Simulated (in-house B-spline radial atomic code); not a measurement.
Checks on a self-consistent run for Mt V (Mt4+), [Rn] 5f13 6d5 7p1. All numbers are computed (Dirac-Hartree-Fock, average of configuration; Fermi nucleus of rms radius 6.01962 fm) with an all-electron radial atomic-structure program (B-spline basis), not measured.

| orbital | q | ε (Eh) | <1/r> | <r²> | small-component weight |
| --- | --- | --- | --- | --- | --- |
| 1s1/2 | 2 | -6573.12827 | 173.577 | 0.000155095 | 0.19204 |
| 2s1/2 | 2 | -1327.71745 | 46.0079 | 0.00221304 | 0.047037 |
| 2p1/2 | 2 | -1289.13042 | 46.3714 | 0.00144682 | 0.047544 |
| 2p3/2 | 4 | -947.28118 | 27.8139 | 0.00259399 | 0.036645 |
| 3s1/2 | 2 | -358.24167 | 16.2357 | 0.0145484 | 0.01649 |
| 3p1/2 | 2 | -340.06446 | 16.2258 | 0.0127842 | 0.016536 |
| 3p3/2 | 4 | -257.33719 | 11.3055 | 0.0187321 | 0.013335 |
| 3d3/2 | 4 | -229.47514 | 11.184 | 0.0137889 | 0.01319 |
| 3d5/2 | 6 | -214.93468 | 10.4062 | 0.0153104 | 0.012493 |
| 4s1/2 | 2 | -104.07595 | 6.90821 | 0.065603 | 0.0063399 |
| 4p1/2 | 2 | -95.31852 | 6.8197 | 0.0639628 | 0.0062591 |
| 4p3/2 | 4 | -71.78837 | 5.18137 | 0.0876995 | 0.0050908 |
| 4d3/2 | 4 | -58.20552 | 5.0043 | 0.0838096 | 0.0048445 |
| 4d5/2 | 6 | -54.27434 | 4.72716 | 0.0907342 | 0.0045818 |
| 5s1/2 | 2 | -28.42545 | 3.14642 | 0.259907 | 0.0022971 |
| 5p1/2 | 2 | -24.52696 | 3.04001 | 0.271836 | 0.0021918 |
| 5p3/2 | 4 | -17.99951 | 2.42326 | 0.367821 | 0.0017393 |
| 4f5/2 | 6 | -36.44173 | 4.496 | 0.0787384 | 0.0042035 |
| 4f7/2 | 8 | -35.31292 | 4.39301 | 0.0817972 | 0.0040946 |
| 5d3/2 | 4 | -12.23626 | 2.21324 | 0.422907 | 0.0014997 |
| 5d5/2 | 6 | -11.27026 | 2.10138 | 0.458327 | 0.0013995 |
| 6s1/2 | 2 | -6.69963 | 1.39046 | 1.11606 | 0.00066343 |
| 6p1/2 | 2 | -5.25476 | 1.29159 | 1.27283 | 0.00058794 |
| 6p3/2 | 4 | -3.84475 | 1.02637 | 1.8153 | 0.00041317 |
| 5f5/2 | 5.5714 | -4.47116 | 1.72479 | 0.657155 | 0.00099028 |
| 5f7/2 | 7.4286 | -4.27859 | 1.68166 | 0.68784 | 0.0009512 |
| 6d3/2 | 2 | -2.15932 | 0.812352 | 2.83483 | 0.0002661 |
| 6d5/2 | 3 | -2.04704 | 0.767201 | 3.11726 | 0.0002389 |
| 7p1/2 | 0.33333 | -1.46759 | 0.502573 | 7.1141 | 0.00010819 |
| 7p3/2 | 0.66667 | -1.25455 | 0.420597 | 9.66717 | 7.9302e-05 |

Electron-electron repulsion V_ee = 14969.4628 hartree.

**Question.** What total energy follows from the eigenvalues?

**Answer.** The eigenvalues count the repulsion twice, so E = Σqε - V_ee = -28950.348 - 14969.463 = -43919.811 hartree; the run printed -43919.811.

**Question.** Does the Dirac virial theorem hold?

**Answer.** For a point nucleus E = -2c²Σq·w, with w the small-component weight. Here Σq·w = 1.1657 and c = 137.0360, so the ratio E/(-2c²Σq·w) is 1.003134; the finite nucleus accounts for the departure from 1.

**Question.** What diamagnetic shielding (Lamb formula) and susceptibility (Langevin formula) do the radii give?

**Answer.** σ = (α²/3)Σq<1/r> = 1098.64/(3·137.036²) = 19501 ppm, and χ = -0.79199×10⁻⁶·Σq<r²> = -43.19×10⁻⁶ cm³/mol with Σq<r²> = 54.535 bohr². Both are non-relativistic formulas without the paramagnetism of open shells; for so heavy an element the full relativistic shielding is larger by tens of per cent and can be twice as large.

Timing: the run behind this took 2.2 s of wall time on one thread (processor not recorded).
